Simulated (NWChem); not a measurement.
|  | SMILES | formula | geometry optimised at |
|---|---|---|---|
| A | [Si@H]1(C=C[SiH2]1)O | C2H6OSi2 | PBE-D3(BJ)/def2-SVP |
| B | O=C[Si@@H](Cl)C | C2H5ClOSi | PBE0/def2-SVP |
| C | F[Si](F)(F)[Si](C)(C)C | C3H9F3Si2 | B3LYP/6-31G* (spherical d) |
| D | F[Si]1(F)OCO1 | CH2F2O2Si | PBE0/def2-SVP |

Question: Rank by solvation free energy in water, lowest first, as NWChem gives it at M05-2X/def2-SVP with SMD on gas-phase geometries. Flexible species stand in one conformer each, which need not be the lowest.

Answer: D (-3.8 kcal/mol), A (-2.1 kcal/mol), B (-0.9 kcal/mol), C (1.3 kcal/mol)
